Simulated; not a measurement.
Born–Oppenheimer molecular dynamics of FH6OPSi (10 atoms, charge 0, multiplicity 1). It starts at the highest image of a converged band. Of that band: Neighbouring images differ by up to 1.6 eV, so the band resolves the path poorly. A vibrational analysis at the climbing image gives one clearly imaginary mode, 1174i cm⁻¹: a first-order saddle point.

Method: RKS r2SCAN-D4/6-31G*.

```yaml
ensemble: NVE (velocity Verlet)
time_step: 0.5 fs
steps_asked: 200
starting_velocities_drawn_for: 100 K
seed: 7023
```

First frame:

```xyz
10
Properties=species:S:1:pos:R:3
Si 0.236 0.197 0.040
H -0.305 -0.021 1.638
O 1.733 -0.219 -0.534
H 1.711 -1.116 -0.910
H -0.708 1.170 -0.536
F -0.508 -1.236 -0.217
P 1.350 2.240 1.171
H 2.584 1.569 1.395
H 1.666 2.558 -0.178
H 0.297 0.755 1.592
```

Q: How far do the bonds stretch over the last three quarters of this one trajectory? (Pairs bonded in most of those frames.)

A: 
```
  bond  mean (Å)  spread (Å)  shortest  longest
Si1–H2     1.507       0.079      1.38     1.62
Si1–O3     1.662       0.012      1.63     1.68
Si1–H5     1.482       0.025      1.44     1.52
Si1–F6     1.617       0.031      1.56     1.67
 O3–H4     0.969       0.016      0.94     0.99
 P7–H8     1.425       0.006      1.41     1.44
 P7–H9     1.421       0.017      1.39     1.45
P7–H10     1.471       0.126      1.27     1.64
```

Mean temperature of the second half: 2196 K. The conserved energy stayed within 0.42 meV per atom of its start (net change 0.06 meV per atom), so the integration is sound. The kinetic energy rose, since the run started high on the potential surface and went downhill. It ends in pieces (FH3OSi + H3P), so much of that is their flight and rotation, not heat. A run of 0.1 ps of so small a system gives no equilibrium averages. The orbitals stay closed-shell, which can raise the energy where a bond breaks towards radicals; this wasn't checked here.

Run time: 7.5 min on 2 threads of Arm Neoverse V2, with other jobs on the host, peak memory 0.14 GiB.
